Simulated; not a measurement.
Input (B3LYP-D3(BJ)/def2-TZVP):

Input:
```yaml
crystal:
  periodic: [false, false, false]
  atoms:
    - {symbol: Bi, position_ang: [0.00301641, -0.00207994, 0.02446680]}
    - {symbol: F, position_ang: [1.26515299, 2.00427563, 0.02324807]}
    - {symbol: F, position_ang: [-1.25934989, -2.00841392, 0.02371245]}
basis:
  gaussian:
    orbitals: def2-TZVP
hamiltonian:
  xc: b3lyp
  dispersion: d3bj
total_charge: -1
relax: {f_tol: 0.002, max_steps: 150}
```

Output:

```
Functional definition: B3LYP
integrals: 0.03 GiB planned
717 factors; their error is unknown
mean field: 0.29 GiB planned
mean field evaluation 1: about -11279.7605 eV, gradient 1.2e1 eV
mean field evaluation 2: about -11279.9475 eV, gradient 8.2e0 eV
mean field evaluation 4: about -11280.0726 eV, gradient 9.2e-1 eV
mean field evaluation 8: about -11280.1544 eV, gradient 2.7e-2 eV
mean field evaluation 16: about -11280.1544 eV, gradient 1.6e-4 eV
mean field evaluation 32: about -11280.1544 eV, gradient 1.1e-2 eV
mean field evaluation 64: about -11280.1544 eV, gradient 4.9e-11 eV
mean field -11280.15443601 eV, -414.5380295602 hartree, gradient 4.9e-11 eV, S^2 0.000000; 6 other end points of the search recorded, 0 dependent functions left out
the calculation of the forces begins
reference -11280.15462736 eV, -414.5380365919 hartree; 21, 21 occupied and 91, 91 virtual orbitals, 717 factors
WARN: the results are in doubt because the forces break the atoms' symmetry
relax step   1: F+E_penalty+E_count = -11280.21547481 eV  Δ(F+E_penalty+E_count) = +0.000e0 eV  max|allowed force component| = 9.362e-1 eV/Å  Δτ_max = 0.0000 Å  (309 SCF iters, accepted)
these checks for a lower state are left out or cut short: starts, cluster_reference, orbital_swaps, neighbouring_geometries, increment
integrals: 0.03 GiB planned
717 factors; their error is unknown
mean field: 0.30 GiB planned
mean field evaluation 96: about -11280.2888 eV, gradient 5.1e-7 eV
mean field -11280.28876303 eV, -414.5429659869 hartree, gradient 3.1e-10 eV, S^2 0.000000; 0 other end points of the search recorded, 0 dependent functions left out
the calculation of the forces begins
reference -11280.28895442 eV, -414.5429730205 hartree; 21, 21 occupied and 91, 91 virtual orbitals, 717 factors
WARN: the results are in doubt because the forces break the atoms' symmetry
relax step   2: F+E_penalty+E_count = -11280.35065252 eV  Δ(F+E_penalty+E_count) = -1.352e-1 eV  max|allowed force component| = 5.801e-1 eV/Å  Δτ_max = 0.1950 Å  (213 SCF iters, accepted)
these checks for a lower state are left out or cut short: starts, cluster_reference, orbital_swaps, neighbouring_geometries, increment
integrals: 0.03 GiB planned
717 factors; their error is unknown
mean field: 0.30 GiB planned
mean field evaluation 128: about -11280.3253 eV, gradient 4.7e-2 eV
mean field -11280.32535413 eV, -414.5443106852 hartree, gradient 1.8e-10 eV, S^2 0.000000; 0 other end points of the search recorded, 0 dependent functions left out
the calculation of the forces begins
reference -11280.32554486 eV, -414.5443176944 hartree; 21, 21 occupied and 91, 91 virtual orbitals, 717 factors
WARN: the results are in doubt because the forces break the atoms' symmetry
relax step   3: F+E_penalty+E_count = -11280.38697424 eV  Δ(F+E_penalty+E_count) = -3.632e-2 eV  max|allowed force component| = 2.281e-2 eV/Å  Δτ_max = 0.0531 Å  (223 SCF iters, accepted)
these checks for a lower state are left out or cut short: starts, cluster_reference, orbital_swaps, neighbouring_geometries, increment
integrals: 0.03 GiB planned
717 factors; their error is unknown
mean field: 0.30 GiB planned
mean field evaluation 160: about -11280.3254 eV, gradient 6.3e-3 eV
mean field -11280.32543023 eV, -414.5443134818 hartree, gradient 2.0e-10 eV, S^2 0.000000; 0 other end points of the search recorded, 0 dependent functions left out
the calculation of the forces begins
reference -11280.32562094 eV, -414.5443204900 hartree; 21, 21 occupied and 91, 91 virtual orbitals, 717 factors
WARN: the results are in doubt because the forces break the atoms' symmetry
relax step   4: F+E_penalty+E_count = -11280.38703845 eV  Δ(F+E_penalty+E_count) = -6.421e-5 eV  max|allowed force component| = 9.308e-4 eV/Å  Δτ_max = 0.0024 Å  (170 SCF iters, accepted)
integrals: 0.03 GiB planned
717 factors; their error is unknown
mean field: 0.30 GiB planned
mean field evaluation 192: about -11280.3254 eV, gradient 2.6e-10 eV
mean field evaluation 224: about -11280.3254 eV, gradient 6.8e-7 eV
mean field -11280.32543023 eV, -414.5443134818 hartree, gradient 2.6e-10 eV, S^2 0.000000; 5 other end points of the search recorded, 0 dependent functions left out
the calculation of the forces begins
reference -11280.32562094 eV, -414.5443204900 hartree; 21, 21 occupied and 91, 91 virtual orbitals, 717 factors
WARN: the results are in doubt because the forces break the atoms' symmetry
Total energy: -11280.38722916 eV, -414.5465845504 hartree
Atom 0 at     0.002930    -0.002067     0.024153 Å, force    -0.000931     0.000604    -0.000174 eV/Å
Atom 1 at     1.190897     1.886171     0.023419 Å, force     0.000615    -0.000065     0.000087 eV/Å
Atom 2 at    -1.185008    -1.890322     0.023856 Å, force     0.000316    -0.000539     0.000087 eV/Å
Dipole moment:    -0.000001    -0.000003     0.000392 e Å
In doubt: the forces break the atoms' symmetry
```

The program attaches cautions to this result: asymmetric forces. The BiF₂⁻ anion was started linear and stayed linear, as a restricted closed-shell singlet; this run computed no frequencies and tried no triplet. With two bonds and two lone pairs on Bi the singlet is expected to be bent, so this geometry and energy belong to a stationary point held by the symmetry of the start and should not be taken as the minimum.
